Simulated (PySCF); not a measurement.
# Solvent effects on NMR parameters

Geometry:
```json
{"atom": "C1", "x (Å)": "-2.039", "y (Å)": "1.254", "z (Å)": "0.449"}
{"atom": "P2", "x (Å)": "-1.284", "y (Å)": "0.562", "z (Å)": "-1.097"}
{"atom": "C3", "x (Å)": "-2.060", "y (Å)": "-1.111", "z (Å)": "-1.089"}
{"atom": "C4", "x (Å)": "0.410", "y (Å)": "0.211", "z (Å)": "-0.467"}
{"atom": "C5", "x (Å)": "1.269", "y (Å)": "1.308", "z (Å)": "-0.297"}
{"atom": "C6", "x (Å)": "2.572", "y (Å)": "1.135", "z (Å)": "0.158"}
{"atom": "C7", "x (Å)": "3.053", "y (Å)": "-0.147", "z (Å)": "0.431"}
{"atom": "C8", "x (Å)": "2.218", "y (Å)": "-1.246", "z (Å)": "0.248"}
{"atom": "C9", "x (Å)": "0.906", "y (Å)": "-1.069", "z (Å)": "-0.194"}
{"atom": "H10", "x (Å)": "-1.946", "y (Å)": "0.566", "z (Å)": "1.304"}
{"atom": "H11", "x (Å)": "-1.543", "y (Å)": "2.202", "z (Å)": "0.703"}
{"atom": "H12", "x (Å)": "-3.103", "y (Å)": "1.469", "z (Å)": "0.267"}
{"atom": "H13", "x (Å)": "-1.614", "y (Å)": "-1.738", "z (Å)": "-1.876"}
{"atom": "H14", "x (Å)": "-1.976", "y (Å)": "-1.628", "z (Å)": "-0.120"}
{"atom": "H15", "x (Å)": "-3.127", "y (Å)": "-0.991", "z (Å)": "-1.330"}
{"atom": "H16", "x (Å)": "0.911", "y (Å)": "2.315", "z (Å)": "-0.534"}
{"atom": "H17", "x (Å)": "3.222", "y (Å)": "2.003", "z (Å)": "0.290"}
{"atom": "H18", "x (Å)": "4.079", "y (Å)": "-0.287", "z (Å)": "0.780"}
{"atom": "H19", "x (Å)": "2.588", "y (Å)": "-2.254", "z (Å)": "0.453"}
{"atom": "H20", "x (Å)": "0.270", "y (Å)": "-1.947", "z (Å)": "-0.323"}
```

GIAO PBE0/pcSseg-1 in PySCF 2.14 on one PBE0-D3(BJ)/def2-SVP conformer, non-relativistic, equivalent nuclei averaged. Solvents enter as an IEF-PCM continuum (dichloromethane with ε = 8.9, methanol with ε = 32.6) around the gas-phase geometry. Shifts are referred to TMS computed in the same medium.

Gas phase, δ in ppm: C4 149.8, C5/C9 135.4, C6/C8 133.8, C7 132.6, C1/C3 16.9, H17/H19 7.43, H16/H20 7.41, H18 7.33, H10/H11/H12/H13/H14/H15 1.19. Dipole moment 1.27 D.

**Question.** How does each δ change in the continuum?

**Answer.** 
```json
{"atoms": "C4", "environment": "substituted aromatic carbon", "Δδ, dichloromethane": "+1.0", "Δδ, methanol": "+1.1"}
{"atoms": "C5/C9", "environment": "aromatic CH", "Δδ, dichloromethane": "+1.5", "Δδ, methanol": "+1.8"}
{"atoms": "C6/C8", "environment": "aromatic CH", "Δδ, dichloromethane": "+1.3", "Δδ, methanol": "+1.5"}
{"atoms": "C7", "environment": "aromatic CH", "Δδ, dichloromethane": "+1.4", "Δδ, methanol": "+1.7"}
{"atoms": "C1/C3", "environment": "methyl carbon bonded to P", "Δδ, dichloromethane": "0.0", "Δδ, methanol": "0.0"}
{"atoms": "H17/H19", "environment": "hydrogen on an aromatic CH", "Δδ, dichloromethane": "+0.19", "Δδ, methanol": "+0.22"}
{"atoms": "H16/H20", "environment": "hydrogen on an aromatic CH", "Δδ, dichloromethane": "+0.19", "Δδ, methanol": "+0.23"}
{"atoms": "H18", "environment": "hydrogen on an aromatic CH", "Δδ, dichloromethane": "+0.19", "Δδ, methanol": "+0.23"}
{"atoms": "H10/H11/H12/H13/H14/H15", "environment": "hydrogen on a methyl carbon bonded to P", "Δδ, dichloromethane": "+0.11", "Δδ, methanol": "+0.12"}
```

Changes are relative to the gas phase. The dipole moment becomes 1.71 D in dichloromethane, 1.80 D in methanol.

**Question.** Which of the listed nuclei move most (in ppm), and what does the model miss?

**Answer.** C5/C9 (aromatic CH, +1.8 ppm) and C7 (aromatic CH, +1.7 ppm) in methanol. A continuum only polarises the solute; specific hydrogen bonds, the anisotropy of aromatic solvents and changes of geometry or conformer are outside it.

Timing: 3 timed runs behind this (PBE0/pcSseg-1 NMR shielding; inputs of 20 atoms) took 35 to 43 s of wall time each, on one thread of Arm Neoverse V1. The hosts were shared with other jobs.
